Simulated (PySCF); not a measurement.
Ga(NH2Me)F3, CH5F3GaN.
Structure used (PBE0-D3(BJ)/def2-SVP), in Å, numbered top down from 1:
```
atom  x, y, z in Å
Ga1   -0.294   -0.340   -1.507
N2    -0.222   -0.496    0.533
C3     0.470    0.669    1.110
H4     0.255   -1.366    0.777
H5    -1.175   -0.577    0.893
H6     0.504    0.629    2.208
H7     1.491    0.696    0.707
H8    -0.051    1.577    0.779
F9     1.426   -0.421   -1.858
F10   -1.025    1.256   -1.631
F11   -1.279   -1.711   -1.980
```

The calculation used TDDFT PBE0/def2-SVPD, vertical, gas phase, core orbitals frozen in the response (PySCF). The PBE0/def2-SVPD calculation is non-relativistic and has no spin–orbit coupling, an omission that weighs most on gallium.

Transition dipole moments from the ground state, in atomic units and in the frame of the coordinates above (overall signs are arbitrary), for the states with f of 0.002 or more among the lowest 8:

| state | E (hartree) | μx | μy | μz |
| --- | --- | --- | --- | --- |
| S1 | 0.2967 | 0.025 | 0.134 | -0.656 |
| S3 | 0.3110 | 0.270 | -0.126 | -0.036 |
| S4 | 0.3113 | 0.121 | 0.217 | 0.157 |
| S5 | 0.3139 | -0.406 | 0.320 | 0.030 |
| S6 | 0.3152 | -0.312 | -0.390 | -0.139 |
| S7 | 0.3323 | -0.053 | -0.031 | -0.577 |
| S8 | 0.3485 | -0.101 | -0.168 | 0.045 |

Problem. Work out the oscillator strengths.

Solution. f = (2/3) ΔE |μ|² with ΔE in hartree (27.2114 eV).

```json
{"state": "S1", "|μ|² (au)": "0.449", "|μ| (D)": "1.70", "f": "0.089"}
{"state": "S3", "|μ|² (au)": "0.090", "|μ| (D)": "0.76", "f": "0.019"}
{"state": "S4", "|μ|² (au)": "0.086", "|μ| (D)": "0.75", "f": "0.018"}
{"state": "S5", "|μ|² (au)": "0.268", "|μ| (D)": "1.32", "f": "0.056"}
{"state": "S6", "|μ|² (au)": "0.269", "|μ| (D)": "1.32", "f": "0.057"}
{"state": "S7", "|μ|² (au)": "0.336", "|μ| (D)": "1.47", "f": "0.074"}
{"state": "S8", "|μ|² (au)": "0.041", "|μ| (D)": "0.51", "f": "0.009"}
```

Problem. Which bond between heavy atoms lies closest to the direction of the S1 transition dipole?

Solution. Ga1–N2, at 8° from it; next Ga1–F10 and Ga1–F9 at 76°.

Problem. What angle do the transition dipoles of S3 and S7 make?

Solution. |cos θ| = |μa·μb| / (|μa| |μb|) = 0.06, so θ ≈ 86° (taken between 0 and 90°, since the signs are arbitrary).

Problem. How is the summed strength of these states shared among x, y and z?

Solution. (2/3) Σ ΔE μα² gives 0.076 for x, 0.077 for y and 0.169 for z, 0.322 in all.

Problem. What peak molar absorption coefficient would the strongest computed level give as a lone Gaussian band 0.3 eV wide at half height?

Solution. ε(max) = 2.175×10⁸ f / FWHM, with the width in cm⁻¹. S1: 2.175×10⁸ × 0.0887 / 2420 ≈ 8000 L mol⁻¹ cm⁻¹.

On Arm Neoverse V1, one thread (shared host), this took 55 s wall (with the writing of density and orbital grids) and 0.84 GiB of memory at its peak.
